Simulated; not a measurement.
The numbers below are computed, except where a source is named.
Species: neutral sulfur. Configuration: [He] 2s2 2p4 3s2 3p6 (not the ground configuration). Level of theory: scalar-relativistic Kohn-Sham, revPBE, spin-unpolarised, spherical densities, point nucleus (a radial shooting solver on a logarithmic mesh with Libxc functionals).

Radial electron density D(r) = 4 pi r^2 rho(r):

r (bohr)  D(r) (e/bohr)
0.004507         0.6214
0.00573          0.9624
0.007284          1.475
0.00926           2.230
0.01177           3.314
0.01496           4.820
0.01902           6.819
0.02418           9.316
0.03074           12.18
0.03908           15.06
0.04969           17.36
0.06316           18.39
0.0803            17.62
0.1021            15.23
0.1298            12.40
0.1636            10.89
0.208             11.62
0.2645            13.81
0.3362            14.84
0.4274            12.65
0.5433            8.134
0.6907            4.555
0.8781            4.011
1.116             5.204
1.419             5.491
1.804             4.088
2.293             2.155
2.915            0.8102
3.706            0.2183
4.711           0.04078
5.989          0.004667

D(r) has 3 maxima, at r = 0.0647, 0.326, 1.31 bohr, and minima at 0.172, 0.811 bohr, inside which lie 2.22, 8.25 electrons.

Cost: the calculation behind this needed 0.1 s (wall time) on one thread (processor not recorded).
